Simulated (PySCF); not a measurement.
Species: C6H8N2OSi.
Atom-mapped SMILES: `[CH:1]#[C:2][Si@H:3]([O:4][CH3:5])[n:6]1[cH:7][cH:8][n:9][cH:10]1` (hydrogens: H11 on C1; H12 on Si3; H13, H14, H15 on C5; H16 on C7; H17 on C8; H18 on C10)

Structure used (PBE0-D3(BJ)/def2-SVP), in Å, numbered top down from 1:
```xyz
18
C6H8N2OSi angstrom
C     -1.5916    1.9852    1.8959
C     -1.1834    1.3620    0.9338
Si    -0.5975    0.4135   -0.5169
O     -1.2907   -1.0764   -0.5068
C     -2.5766   -1.4526   -0.0929
N      1.1434    0.1929   -0.3997
C      1.8706   -0.2740    0.6814
C      3.1777   -0.3032    0.2734
N      3.2853    0.1278   -1.0240
C      2.0693    0.4133   -1.3951
H     -1.9450    2.5369    2.7499
H     -0.8245    1.1545   -1.7809
H     -2.9304   -0.8469    0.7598
H     -2.5517   -2.5076    0.2177
H     -3.3037   -1.3536   -0.9168
H      1.3956   -0.5286    1.6259
H      4.0495   -0.6127    0.8485
H      1.7756    0.7884   -2.3766
```

The closed-shell ground state was solved at several levels (PySCF, density fitting, gas phase, non-relativistic).

```json
{"level": "PBE0/pcSseg-1", "basis functions": "217", "HOMO (eV)": "-6.67", "LUMO (eV)": "-0.71", "gap (eV)": "5.96", "dipole (D)": "5.27"}
{"level": "mPW1PW91/pcSseg-1", "basis functions": "217", "HOMO (eV)": "-6.69", "LUMO (eV)": "-0.72", "gap (eV)": "5.97", "dipole (D)": "5.28"}
```

**Question.** What might PBE0/def2-SVPD (271 basis functions) give for the same quantities?

**Answer.** HOMO -6.71 eV, LUMO -0.79 eV, gap 5.92 eV, dipole 5.05 D.

**Question.** How far do the dipole and the HOMO energy spread over the levels?

**Answer.** The dipole runs from 5.05 to 5.28 D (mean 5.20 D) and the HOMO from -6.71 to -6.67 eV.

One conformer stands for the species.

Wall-clock times with 18 atoms in the input: mPW1PW91/pcSseg-1 NMR shielding, 66 s; PBE0/pcSseg-1 NMR shielding, 82 s; TDDFT PBE0/def2-SVPD, 6.8 min. They ran on one thread of Intel Xeon at 2.7 GHz. The times give a sense of scale, and aren't a controlled comparison. The hosts were shared, so the times are rough.
